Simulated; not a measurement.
Spin states of [F3Ge]+, started from a rough xTB geometry. Each multiplicity (1, 3) was relaxed separately from this start (or a copy with other small noise):

```xyz
4

F     -1.1095    -1.2761     0.0203
Ge     0.0062     0.0367    -0.0092
F      1.6589    -0.3353    -0.0179
F     -0.5556     1.5748     0.0068
```

Charge 1. Energies are electronic, without zero-point terms. Only these multiplicities were tried. The multiplicity alone is fixed; the spatial state is the one that the search reached.

Q: Which multiplicity is lowest with B3LYP (VWN5)/def2-TZVP (unrestricted), and by how much?

A: Singlet < triplet. The singlet lies lowest; the triplet follows 84.0 kcal/mol above it.

```tsv
state	ΔE (kcal/mol)	<S²>	point group	bonding	Hessian
singlet	0.0	0.00	D3h	same bonds	minimum
triplet	84.0	2.01	Cs	same bonds	minimum
```

- singlet: Bond lengths (Å): F1–Ge2 1.659, Ge2–F3 1.659, Ge2–F4 1.659; angles (°): F1–Ge2–F3 120.0, F1–Ge2–F4 120.0, F3–Ge2–F4 120.0.
- triplet: Bond lengths (Å): F1–Ge2 1.836, Ge2–F3 1.693, Ge2–F4 1.836; angles (°): F1–Ge2–F3 110.5, F1–Ge2–F4 67.3, F3–Ge2–F4 110.5.
